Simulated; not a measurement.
Input (PBE/def2-TZVPD):

Input:
```yaml
crystal:
  periodic: [false, false, false]
  atoms:
    - {symbol: Rh, position_ang: [-0.00000000, -0.00000000, -0.16824223]}
    - {symbol: B, position_ang: [0.00000000, 0.00000000, 1.51418011]}
basis:
  gaussian:
    orbitals: def2-TZVPD
hamiltonian:
  xc: {name: PBE}
total_charge: 1
magnetization: {spin_polarized: true, initial_magnetization: 1}
```

Output:

```
Functional definition: PBE
integrals: 0.01 GiB planned
519 factors; their error is unknown
mean field: 0.19 GiB planned
mean field evaluation 1: about -3642.8363 eV, gradient 9.0e1 eV
mean field evaluation 2: about -3243.9492 eV, gradient 2.3e2 eV
mean field evaluation 4: about -3643.3107 eV, gradient 9.2e1 eV
mean field evaluation 8: about -3673.9042 eV, gradient 4.5e0 eV
mean field evaluation 16: about -3674.0443 eV, gradient 1.8e-3 eV
mean field evaluation 32: about -3674.0404 eV, gradient 6.2e-1 eV
mean field -3674.04428606 eV, -135.0186371560 hartree, gradient 4.7e-6 eV, S^2 0.781580; 4 other end points of the search recorded, 0 dependent functions left out
reference -3674.04432173 eV, -135.0186384668 hartree; 11, 10 occupied and 66, 67 virtual orbitals, 519 factors
Total energy: -3674.04432173 eV, -135.0186384668 hartree
```

This state (charge 1, doublet) is run at the relaxed geometry of the species with charge 0 and multiplicity 1.
